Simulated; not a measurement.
Consider the formal exchange of groups at a C–S bond: `C[S][Zn][Cl]` + `C#[C][GaH2]` → `C#[C][GaH][CH3]` + `[SH][Zn][Cl]`.

Gas-phase electronic energies from the program, PBE0-D4/def2-TZVP geometries. CCSD(T)/CBS is the MP2 limit (def2-TZVPP, def2-QZVPP) plus CCSD(T) − MP2 in def2-TZVPP, frozen cores. Functionals use def2-TZVPP. HSE06 is defined as in plane-wave codes. For Ga outer-core shells are correlated without core-valence functions, which leaves a few kJ/mol of doubt a bond. Scalar relativity is left out up to krypton. Each species was taken in one conformer, which may not be the lowest.

(1) Is it downhill or uphill in electronic energy at CCSD(T)/CBS, and by how much? (Best estimate.)

(2) What do these levels give: revPBE-D4, r2SCAN0-D4, BHLYP-D4, CAM-B3LYP-D4, ωB97M-V, BLYP, PBE0, r2SCAN0, HSE06, HF/def2-QZVPP, MP2/CBS(def2), CCSD/CBS(def2)? (An estimate is asked.)

Largest T1 diagnostic among the species: 0.014.

Results:

(1) Computed: Downhill: ΔE = -15.7 kcal/mol.

(2) Computed: revPBE-D4 -12.7, r2SCAN0-D4 -14.9, BHLYP-D4 -14.4, CAM-B3LYP-D4 -14.4, ωB97M-V -14.7, BLYP -13.7, PBE0 -14.4, r2SCAN0 -14.9, HSE06 -14.3, HF/def2-QZVPP -13.8, MP2/CBS(def2) -16.0, CCSD/CBS(def2) -15.8 kcal/mol.

From BLYP to BHLYP (50 % exact exchange), in def2-TZVPP and without D4, ΔE moves by −0.8 kcal/mol. At CCSD(T), def2-SVP lies +1.6 kcal/mol from the extrapolated value and def2-TZVPP −0.1 kcal/mol.

Wall-clock times of runs on species here (4 to 9 atoms): revPBE-D4/def2-TZVPP single point (4 runs), 0.7 to 1.6 s each; CAM-B3LYP-D4/def2-TZVPP single point (4 runs), 1 to 2.6 s each; wB97M-V/def2-TZVPP single point (4 runs), 3.2 to 9 s each; CCSD(T)/def2-TZVPP single point (2 runs), 8.5 to 74 s each. They ran on 4 threads of Arm Neoverse V2 or Intel Xeon 6975P-C (where recorded). Some hosts were shared with other jobs. The program was a development build.
